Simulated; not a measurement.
The numbers below are computed, except where a source is named.
Coulomb parameter of the 5f shell of neutral californium in the model configuration [Rn] 5f9 7s2 7p1, as a second difference U = [E(n + 0.25) + E(n - 0.25) - 2 E(n)] / (0.25)^2 with all orbitals relaxed. "Bare": the charge of the atom changes with n. "Screened": the 7p shell takes up the change at fixed total charge, which measures U(5f,5f) + U(7p,7p) - 2 U(5f,7p). Code: a radial shooting solver on a logarithmic mesh with Libxc functionals. Model: scalar-relativistic Kohn-Sham, BLYP, spin-unpolarised, spherical densities, finite nucleus; Fermi nuclear charge, rms radius 5.84 fm (estimated from 0.836 A^(1/3) + 0.57 fm).

| case | configuration | E - E(n) (eV) |
|---|---|---|
| start | [Rn] 5f9 7s2 7p1 | 0.000 |
| bare +0.25 | [Rn] 5f9.25 7s2 7p1 | -2.350 |
| bare -0.25 | [Rn] 5f8.75 7s2 7p1 | 3.075 |
| screened +0.25 | [Rn] 5f9.25 7s2 7p0.75 | -2.065 |
| screened -0.25 | [Rn] 5f8.75 7s2 7p1.25 | 2.456 |

U(bare) = 11.609 eV, U(screened by 7p) = 6.244 eV, against the Slater integral F0(5f,5f) = 21.826 eV with frozen orbitals. The step up makes a negative ion, whose loosely bound charge lowers the bare value.

Time and hardware: 5 timed runs behind this needed 0.24 to 0.25 s of wall time each (median 0.25 s), on one thread (processor not recorded).
